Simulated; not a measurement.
Total energies of C2H5BO (`OC1BC1`).

```xyz
9

O     1.006   -0.941   -1.022
C    -0.109   -0.227   -0.580
B     0.008    1.219   -0.111
C    -0.327    0.128    0.902
H     0.893   -1.861   -0.763
H    -1.054   -0.503   -1.057
H     0.376    2.328   -0.299
H     0.499   -0.036    1.597
H    -1.293   -0.107    1.334
```

The species carries charge 0 and has multiplicity 1. The geometry is a stationary point of PBE0-D4/def2-TZVP. It is one conformer, not always the lowest. Basis def2-TZVPP.

RPA on PBE orbitals: Hartree–Fock energy of these orbitals -178.14480 Eh, correlation -1.08989 Eh (frozen core).

```csv
functional,energy without D4 (Eh),D4 term (kJ/mol)
PBE,-179.05359,-12.3
BLYP,-179.21635,-28.2
r2SCAN,-179.17900,-2.9
B97M-V,-179.27530,–
PBE0,-179.07142,-10.2
r2SCANh,-179.17104,-3.1
r2SCAN0,-179.15989,-3.4
BHLYP,-179.18323,-13.6
CAM-B3LYP,-179.19670,-10.1
LC-ωPBE,-179.16910,–
ωB97X-V,-179.23129,–
ωB97M-V,-179.20735,–
B2PLYP,-179.13241,–
PBE-QIDH,-179.04167,–
```

Problem. Give the same for LDA (SPW92), revPBE, B3LYP, HSE06 (plane-wave form). (An estimate is asked.)

Solution. Computed: 
```json
{"functional": "LDA (SPW92)", "energy without D4 (Eh)": "-177.71815", "D4 term (kJ/mol)": "–"}
{"functional": "revPBE", "energy without D4 (Eh)": "-179.23069", "D4 term (kJ/mol)": "-44.3"}
{"functional": "B3LYP", "energy without D4 (Eh)": "-179.29345", "D4 term (kJ/mol)": "-19.8"}
{"functional": "HSE06 (plane-wave form)", "energy without D4 (Eh)": "-179.06126", "D4 term (kJ/mol)": "-9.3"}
```

B3LYP takes the VWN-RPA correlation (the form of Gaussian; ORCA's B3LYP/G). HSE06 is the plane-wave form, built on full-range PBE exchange. The double hybrids freeze the cores in their second-order part.

LC-ωPBE has ω = 0.4 bohr⁻¹.

Wall-clock times of runs on this molecule (9 atoms): LC-wPBE/def2-TZVPP single point, 2.5 s; PBE0-D4/def2-TZVPP single point, 2.7 s; wB97X-V/def2-TZVPP single point, 7.5 s; wB97M-V/def2-TZVPP single point, 10 s; PBE0-D4/def2-TZVP relaxation, 24 s; PBE0-D4/def2-TZVP vibrational analysis, 1.7 min. They ran on 2 threads of Arm Neoverse V1. The hosts were shared with other jobs. The program was a development build.
